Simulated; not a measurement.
The numbers below are computed, except where a source is named.
Cl IV, 14 electrons, occupied as [Ne] 3s2 3p2 (the NIST ground configuration).

Level of theory: Dirac Kohn-Sham, HCTH/407, spin-unpolarised, spherical densities, finite nucleus; open shells fill j = l - 1/2 first; Fermi nuclear charge, rms radius 3.3654 fm (a radial shooting solver on a logarithmic mesh with Libxc functionals).

Energy parts (Ry):
total: -917.60816
kinetic: 922.20940
electron-nucleus: -2144.53352
Hartree: 358.85025
exchange-correlation: -54.13429

Orbitals (lengths in bohr, moments of r in powers of bohr; r(max) is where P^2 peaks; r(90%) holds 90 % of the orbital's charge):
[
 {"orbital": "1s1/2", "occ.": "2", "eigenvalue (Ry)": "-205.5097", "<1/r>": "16.66", "<r>": "0.09104", "r(90%)": "0.163", "r(max)": "0.05954", "small-component weight": "3.65e-03"},
 {"orbital": "2s1/2", "occ.": "2", "eigenvalue (Ry)": "-21.99467", "<1/r>": "3.326", "<r>": "0.4422", "r(90%)": "0.691", "r(max)": "0.3614", "small-component weight": "5.78e-04"},
 {"orbital": "2p1/2", "occ.": "2", "eigenvalue (Ry)": "-17.62117", "<1/r>": "3.238", "<r>": "0.4027", "r(90%)": "0.668", "r(max)": "0.2998", "small-component weight": "5.57e-04"},
 {"orbital": "2p3/2", "occ.": "4", "eigenvalue (Ry)": "-17.49530", "<1/r>": "3.214", "<r>": "0.4050", "r(90%)": "0.671", "r(max)": "0.3016", "small-component weight": "5.53e-04"},
 {"orbital": "3s1/2", "occ.": "2", "eigenvalue (Ry)": "-4.35110", "<1/r>": "0.9915", "<r>": "1.394", "r(90%)": "2.06", "r(max)": "1.227", "small-component weight": "1.10e-04"},
 {"orbital": "3p1/2", "occ.": "2", "eigenvalue (Ry)": "-3.34723", "<1/r>": "0.8946", "<r>": "1.511", "r(90%)": "2.28", "r(max)": "1.303", "small-component weight": "9.42e-05"},
 {"orbital": "3p3/2", "occ.": "0", "eigenvalue (Ry)": "-3.33382", "<1/r>": "0.8908", "<r>": "1.516", "r(90%)": "2.29", "r(max)": "1.308", "small-component weight": "9.37e-05"},
 {"orbital": "3d3/2", "occ.": "0", "eigenvalue (Ry)": "-1.92575", "<1/r>": "0.6770", "<r>": "1.821", "r(90%)": "2.90", "r(max)": "1.458", "small-component weight": "5.60e-05"},
 {"orbital": "3d5/2", "occ.": "0", "eigenvalue (Ry)": "-1.92490", "<1/r>": "0.6765", "<r>": "1.822", "r(90%)": "2.90", "r(max)": "1.458", "small-component weight": "5.60e-05"},
 {"orbital": "4s1/2", "occ.": "0", "eigenvalue (Ry)": "-1.51359", "<1/r>": "0.4212", "<r>": "3.228", "r(90%)": "4.59", "r(max)": "3.054", "small-component weight": "3.45e-05"}
]

The highest occupied level is 3p1/2 at -45.541 eV. The density falls to 0.001 e/bohr^3 at r = 3.05 bohr. The electron density at the nucleus is 3585 e/bohr^3. Summed over all electrons, <r^2> = 11.44 bohr^2, which gives a Langevin (diamagnetic) susceptibility term of -9.06 x 10^-6 cm^3/mol. For comparison, the ionisation energy in NIST's Atomic Spectra Database is 53.2 eV (semi-empirical). In exact Kohn-Sham theory the highest level is minus the ionisation energy, but local and semilocal functionals leave it too shallow, through self-interaction and a potential that decays too fast; potentials with the right tail come closer.

Beside tabulated values, note that spin-unpolarised runs miss the spin-polarisation part of the exchange energy of open shells.

The run behind this took 0.12 s (wall time) on one thread (processor not recorded).
